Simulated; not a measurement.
Species: Se+. Configuration: [Ar] 3d10 4s2 4p3. Calculated with a radial shooting solver on a logarithmic mesh with Libxc functionals: scalar-relativistic Kohn-Sham, BLYP, spin-polarised, spherical densities, point nucleus; open shells are filled with parallel spins first.

Normalised radial functions P(r) = r R(r), r in bohr:

r           3p up  4p down
0.006529   0.0188   0.0052
0.00748    0.0241   0.0066
0.00857    0.0307   0.0084
0.00974    0.0386   0.0106
0.01116    0.0491   0.0135
0.01278    0.0622   0.0171
0.01465    0.0786   0.0216
0.01678    0.0989   0.0271
0.01923    0.1238   0.0340
0.02203    0.1540   0.0423
0.02524    0.1904   0.0523
0.02891    0.2336   0.0641
0.03286    0.2808   0.0770
0.03765    0.3380   0.0926
0.04313    0.4020   0.1101
0.04941    0.4714   0.1290
0.05661    0.5437   0.1486
0.06486    0.6150   0.1678
0.07431    0.6795   0.1850
0.08514    0.7299   0.1980
0.09754    0.7570   0.2043
0.1109     0.7518   0.2014
0.127      0.7038   0.1863
0.1455     0.6031   0.1561
0.1667     0.4437   0.1095
0.191      0.2257   0.0468
0.2188    -0.0436  -0.0295
0.2507    -0.3475  -0.1136
0.2872    -0.6614  -0.1972
0.3291    -0.9543  -0.2695
0.374     -1.1817  -0.3169
0.4285    -1.3452  -0.3349
0.4909    -1.4104  -0.3120
0.5624    -1.3746  -0.2452
0.6444    -1.2504  -0.1372
0.7382    -1.0630   0.0037
0.8458    -0.8434   0.1648
0.969     -0.6228   0.3304
1.11      -0.4261   0.4837
1.262     -0.2764   0.6030
1.446     -0.1600   0.6917
1.656     -0.0837   0.7341
1.897     -0.0391   0.7290
2.174     -0.0161   0.6814
2.491     -0.0057   0.6009
2.853     -0.0017   0.4997
3.269     -0.0004   0.3906
3.745     -0.0001   0.2852
4.257     0.0000   0.1977
4.877     0.0000   0.1229
5.587     0.0000   0.0692
6.401     0.0000   0.0350
7.334     0.0000   0.0156

3p up: eigenvalue -163.02 eV, 1 radial node at r = 0.214 bohr, <r> = 0.590 bohr, 90 % of the charge inside 0.903 bohr. 4p down (empty): eigenvalue -13.855 eV, 2 radial nodes at r = 0.208, 0.736 bohr, <r> = 2.17 bohr, 90 % of the charge inside 3.33 bohr.

Time and hardware: the run behind this took 0.27 s of wall time on one thread (processor not recorded).
